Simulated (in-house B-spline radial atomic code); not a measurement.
Orbital energies and mean radii along the 22-electron series, configuration [Ar] 3d4. The effective charge is n√(-2ε), a non-relativistic measure. Computed with a radial B-spline atomic code at the basis-set limit: Dirac-Hartree-Fock, average of the configuration, finite nuclei.

For ions that NIST doesn't list, the configuration is carried over from the isoelectronic series.

```json
{"ion": "Fm78+", "Z": "100", "energy of 2p3/2 (Eh)": "-1007.04", "mean radius of 2p3/2 (bohr)": "0.050446", "energy of 3s1/2 (Eh)": "-479.65", "mean radius of 3s1/2 (bohr)": "0.12439", "effective charge of 2p3/2": "89.757"}
{"ion": "Md79+", "Z": "101", "energy of 2p3/2 (Eh)": "-1030.3", "mean radius of 2p3/2 (bohr)": "0.04987", "energy of 3s1/2 (Eh)": "-493.08", "mean radius of 3s1/2 (bohr)": "0.12246", "effective charge of 2p3/2": "90.788"}
{"ion": "No80+", "Z": "102", "energy of 2p3/2 (Eh)": "-1053.83", "mean radius of 2p3/2 (bohr)": "0.049306", "energy of 3s1/2 (Eh)": "-506.81", "mean radius of 3s1/2 (bohr)": "0.12057", "effective charge of 2p3/2": "91.819"}
{"ion": "Lr81+", "Z": "103", "energy of 2p3/2 (Eh)": "?", "mean radius of 2p3/2 (bohr)": "?", "energy of 3s1/2 (Eh)": "?", "mean radius of 3s1/2 (bohr)": "?", "effective charge of 2p3/2": "?"}
{"ion": "Rf82+", "Z": "104", "energy of 2p3/2 (Eh)": "-1101.75", "mean radius of 2p3/2 (bohr)": "0.048209", "energy of 3s1/2 (Eh)": "-535.15", "mean radius of 3s1/2 (bohr)": "0.11689", "effective charge of 2p3/2": "93.883"}
{"ion": "Db83+", "Z": "105", "energy of 2p3/2 (Eh)": "-1126.14", "mean radius of 2p3/2 (bohr)": "0.047677", "energy of 3s1/2 (Eh)": "-549.8", "mean radius of 3s1/2 (bohr)": "0.11508", "effective charge of 2p3/2": "94.916"}
{"ion": "Sg84+", "Z": "106", "energy of 2p3/2 (Eh)": "-1150.81", "mean radius of 2p3/2 (bohr)": "0.047154", "energy of 3s1/2 (Eh)": "-564.77", "mean radius of 3s1/2 (bohr)": "0.11331", "effective charge of 2p3/2": "95.95"}
{"ion": "Bh85+", "Z": "107", "energy of 2p3/2 (Eh)": "-1175.76", "mean radius of 2p3/2 (bohr)": "0.046642", "energy of 3s1/2 (Eh)": "-580.08", "mean radius of 3s1/2 (bohr)": "0.11156", "effective charge of 2p3/2": "96.985"}
{"ion": "Hs86+", "Z": "108", "energy of 2p3/2 (Eh)": "?", "mean radius of 2p3/2 (bohr)": "?", "energy of 3s1/2 (Eh)": "?", "mean radius of 3s1/2 (bohr)": "?", "effective charge of 2p3/2": "?"}
{"ion": "Mt87+", "Z": "109", "energy of 2p3/2 (Eh)": "-1226.53", "mean radius of 2p3/2 (bohr)": "0.045644", "energy of 3s1/2 (Eh)": "-611.72", "mean radius of 3s1/2 (bohr)": "0.10813", "effective charge of 2p3/2": "99.057"}
{"ion": "Ds88+", "Z": "110", "energy of 2p3/2 (Eh)": "?", "mean radius of 2p3/2 (bohr)": "?", "energy of 3s1/2 (Eh)": "?", "mean radius of 3s1/2 (bohr)": "?", "effective charge of 2p3/2": "?"}
{"ion": "Rg89+", "Z": "111", "energy of 2p3/2 (Eh)": "-1278.45", "mean radius of 2p3/2 (bohr)": "0.044683", "energy of 3s1/2 (Eh)": "-644.85", "mean radius of 3s1/2 (bohr)": "0.10479", "effective charge of 2p3/2": "101.13"}
{"ion": "Cn90+", "Z": "112", "energy of 2p3/2 (Eh)": "-1304.84", "mean radius of 2p3/2 (bohr)": "0.044215", "energy of 3s1/2 (Eh)": "-661.99", "mean radius of 3s1/2 (bohr)": "0.10316", "effective charge of 2p3/2": "102.17"}
{"ion": "Fl92+", "Z": "114", "energy of 2p3/2 (Eh)": "-1358.49", "mean radius of 2p3/2 (bohr)": "0.043304", "energy of 3s1/2 (Eh)": "-697.51", "mean radius of 3s1/2 (bohr)": "0.099945", "effective charge of 2p3/2": "104.25"}
{"ion": "Mc93+", "Z": "115", "energy of 2p3/2 (Eh)": "-1385.75", "mean radius of 2p3/2 (bohr)": "0.04286", "energy of 3s1/2 (Eh)": "-715.92", "mean radius of 3s1/2 (bohr)": "0.098366", "effective charge of 2p3/2": "105.29"}
{"ion": "Lv94+", "Z": "116", "energy of 2p3/2 (Eh)": "-1413.29", "mean radius of 2p3/2 (bohr)": "0.042424", "energy of 3s1/2 (Eh)": "-734.78", "mean radius of 3s1/2 (bohr)": "0.096807", "effective charge of 2p3/2": "106.33"}
{"ion": "Ts95+", "Z": "117", "energy of 2p3/2 (Eh)": "-1441.13", "mean radius of 2p3/2 (bohr)": "0.041995", "energy of 3s1/2 (Eh)": "-754.11", "mean radius of 3s1/2 (bohr)": "0.095264", "effective charge of 2p3/2": "107.37"}
{"ion": "Og96+", "Z": "118", "energy of 2p3/2 (Eh)": "-1469.26", "mean radius of 2p3/2 (bohr)": "0.041574", "energy of 3s1/2 (Eh)": "-773.93", "mean radius of 3s1/2 (bohr)": "0.093737", "effective charge of 2p3/2": "108.42"}
```

(1) Fill in the row of Lr81+.

(2) Fill in the row of Hs86+.

(3) Fill in the row of Ds88+.

(4) How does the screening of 2p3/2 change?

Results:

(1) energy of 2p3/2 (Eh): -1077.65; mean radius of 2p3/2 (bohr): 0.048752; energy of 3s1/2 (Eh): -520.82; mean radius of 3s1/2 (bohr): 0.11872; effective charge of 2p3/2: 92.85.

(2) energy of 2p3/2 (Eh): -1201; mean radius of 2p3/2 (bohr): 0.046139; energy of 3s1/2 (Eh): -595.73; mean radius of 3s1/2 (bohr): 0.10983; effective charge of 2p3/2: 98.02.

(3) energy of 2p3/2 (Eh): -1252.35; mean radius of 2p3/2 (bohr): 0.045159; energy of 3s1/2 (Eh): -628.09; mean radius of 3s1/2 (bohr): 0.10645; effective charge of 2p3/2: 100.09.

(4) Z less the effective charge goes from 10.24 at Z = 100 to 9.58 at Z = 118.

Time and hardware: 18 timed runs behind this needed 0.3 to 1 s of wall time each (median 0.54 s), on one thread (processor not recorded).
